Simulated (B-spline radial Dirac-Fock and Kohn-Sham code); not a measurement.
# Electron momentum distribution of Cm: Compton profiles

System: atomic curium, configuration [Rn] 5f9 6d1 (an excited configuration).

These are calculated numbers from a radial B-spline solver; the model is the impulse approximation on configuration-average Dirac-Fock orbitals. pz is in atomic units of momentum; subshell profiles are per electron, for a selection of subshells; open shells are spread over both j values by their weights.

```csv
pz,J total,J 4p1/2,J 5p1/2,J 6d3/2,J 6d5/2
0,11.84,0.0672,0.142,1.38,1.36
0.1,11.82,0.0672,0.142,1.37,1.36
0.14,11.77,0.0672,0.142,1.34,1.32
0.2,11.58,0.0672,0.142,1.19,1.18
0.29,11.12,0.0672,0.142,0.810,0.817
0.41,10.52,0.0672,0.142,0.389,0.399
0.59,9.808,0.0672,0.142,0.128,0.132
0.84,8.862,0.0672,0.141,0.0380,0.0383
1.2,7.558,0.0670,0.137,0.0102,0.00958
1.7,6.304,0.0666,0.125,0.00209,0.00179
2.4,5.172,0.0652,0.0966,0.000517,0.000522
3.5,3.663,0.0600,0.0462,0.000435,0.000436
4.9,2.523,0.0478,0.0148,0.000170,0.000149
7,1.822,0.0258,0.0108,3.47e-05,3.44e-05
10,1.155,0.00783,0.00483,2.72e-05,2.61e-05
14,0.6522,0.00480,0.00116,6.97e-06,5.99e-06
20,0.3312,0.00307,0.000866,2.36e-06,2.47e-06
29,0.1461,0.000509,0.000149,1.58e-06,1.48e-06
41,0.06136,0.000272,6.39e-05,< 1e-6,< 1e-6
59,0.02275,0.000170,4.15e-05,< 1e-6,< 1e-6
84,0.008604,5.31e-05,1.30e-05,< 1e-6,< 1e-6
```

J(0) = 11.84. The 6p3/2 subshell gives the largest part, 15 %.

Mean momentum ⟨p⟩ by subshell (a.u.): 1s1/2 121, 2s1/2 43.0, 2p1/2 55.5, 2p3/2 43.5, 3s1/2 21.1, 3p1/2 25.1, 3p3/2 21.5, 3d3/2 25.8, 3d5/2 24.8, 4s1/2 11.3, 4p1/2 12.8, 4p3/2 11.3, 4d3/2 12.7, 4d5/2 12.3, 4f5/2 13.5, 4f7/2 13.3, 5s1/2 5.75, 5p1/2 6.19, 5p3/2 5.49, 5d3/2 5.59, 5d5/2 5.38, 5f5/2 4.00, 5f7/2 3.82, 6s1/2 2.34, 6p1/2 2.36, 6p3/2 1.92, 6d3/2 0.495, 6d5/2 0.496.
